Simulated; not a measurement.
Values are calculated unless marked as measured or tabulated.
Ac, 89 electrons, occupied as [Rn] 6d1 7s2 (the NIST ground configuration). Level of theory: scalar-relativistic Kohn-Sham, r2SCAN, spin-unpolarised, spherical densities, finite nucleus; meta-GGA in the generalised Kohn-Sham scheme; Fermi nuclear charge, rms radius 5.6697 fm (a radial shooting solver on a logarithmic mesh with Libxc functionals).

Radial electron density D(r) = 4 pi r^2 rho(r):

r (bohr),D(r) (e/bohr)
0.0006673,10.62
0.0009264,16.74
0.001296,26.16
0.0018,39.37
0.002518,57.64
0.003496,79.54
0.004892,103.1
0.006791,121.2
0.009502,127.2
0.01319,119.7
0.01846,112.2
0.02583,128.3
0.03586,162.8
0.05018,169.4
0.06965,140.5
0.09747,149.1
0.1353,161.9
0.1893,108.6
0.2628,108.5
0.3678,103.5
0.5106,49.73
0.7145,34.65
0.9918,21.21
1.388,10.04
1.927,5.920
2.696,2.367
3.743,1.059
5.237,0.4908
7.27,0.1068
10.17,0.006998
14.12,0.0001441

D(r) has 4 maxima, at r = 0.00913, 0.0445, 0.124, 0.308 bohr, and minima at 0.0182, 0.0785, 0.220 bohr, inside which lie 1.85, 10.89, 30.13 electrons.

Timing: the run behind this took 0.2 s of wall time on one thread (processor not recorded).
